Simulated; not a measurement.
Consider the cleavage of the Ge–Si bond: `[AlH2][SiH2][GeH3]` + `CO[SiH2]N` → `CO[SiH2][NH][GeH3]` + `[AlH2][SiH3]`.

Isolated molecules relaxed with PBE0-D4/def2-TZVP; ΔE leaves out vibrations. CCSD(T)/CBS adds triple-zeta CCSD(T) − MP2 to the extrapolated MP2 energy (def2 sets, frozen cores). This one scheme is used for every species. Functionals use def2-TZVPP. For Ge outer-core shells are correlated without core-valence functions, which leaves a few kJ/mol of doubt a bond. Scalar relativity is left out up to krypton. Each species was taken in one conformer, which may not be the lowest.

Problem. Is it downhill or uphill in electronic energy at CCSD(T)/CBS, and by how much? (An estimate is asked.)

Solution. The program gave: Uphill: ΔE = +0.21 eV.

Problem. What do these levels give: ωB97X-V, PBE, HF/def2-TZVPP, CCSD/def2-TZVPP, MP2/CBS(def2), CCSD/CBS(def2)? (Best estimate.)

Solution. Computed: ωB97X-V 0.18, PBE 0.37, HF/def2-TZVPP 0.03, CCSD/def2-TZVPP 0.15, MP2/CBS(def2) 0.19, CCSD/CBS(def2) 0.20 eV.

Largest T1 diagnostic among the species: 0.012.

From PBE to PBE0 (25 % exact exchange), in def2-TZVPP and without D4, ΔE moves by −0.04 eV. In def2-TZVPP, CCSD(T) changes the Hartree–Fock value by +0.13 eV (the triples alone add +0.01 eV) and MP2 changes it by +0.12 eV.

Wall-clock times of runs on species here (7 to 14 atoms): PBE0-D4/def2-TZVPP single point (4 runs), 1.7 to 15 s each on 2 threads, plus one NVIDIA H100 GPU for one of the runs; PBE0-D4/def2-TZVP vibrational analysis (2 runs), 44 s to 2.7 min each on 2 threads. They ran on AMD EPYC 7R13 or Arm Neoverse V2 (where recorded). Some hosts and some GPUs were shared with other jobs. The program was a development build.
